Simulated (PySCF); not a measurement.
CH5N2S, charge +1, singlet, at a GFN2-xTB geometry. Base run: MP2/STO-3G (PySCF).

Here is a job for PySCF.
```python
from pyscf import gto, scf, mp

mol = gto.M(
    atom='''
N     1.13272355   -1.07190807   -0.25474547
C     0.11655556   -0.23660274   -0.05111200
N    -1.24763856   -0.93480136   -0.13643960
S     0.10764279    1.34012233    0.26005663
H     1.04219021   -2.05795163   -0.44565705
H     2.06805560   -0.69319618   -0.21595456
H    -1.95790376   -0.20395163    0.03487192
H    -1.35329073   -1.67200907    0.57652211
H    -1.41626422   -1.34826633   -1.06572110
''',
    basis='sto-3g',
    charge=1,
    verbose=4,
)

mf = scf.RHF(mol)
mf.kernel()

pt = mp.MP2(mf)
pt.kernel()
print('E(MP2) = %.10f' % pt.e_tot)
```

Each row names what was changed in the base input (with any setting that the change needs).

```csv
change,ΔE vs base (eV),SCF-reference <S^2>,SCF cycles
base,0.00,0.000,10
charge = 1; multiplicity = 3,3.38,2.007,11
charge = 3; multiplicity = 1,32.75,0.000,10
charge = 2; multiplicity = 2,10.91,0.856,17
reference = unrestricted,0.00,0.000,14
charge = 0; multiplicity = 2,1.36,0.757,12
charge = 2; multiplicity = 4,14.51,3.760,13
charge = 1; multiplicity = 5,12.26,6.010,16
```

Open shells are given as the SCF converged; they aren't shown to be the lowest states, and a large step between rows can be another state.

All states are at the same geometry, so the differences are vertical. Another spin state of an ion may lie lower. Anions depend strongly on diffuse functions, and one that lies above the neutral species isn't bound at this level. A row whose <S^2> is well above S(S+1) is a mixture of spin states.
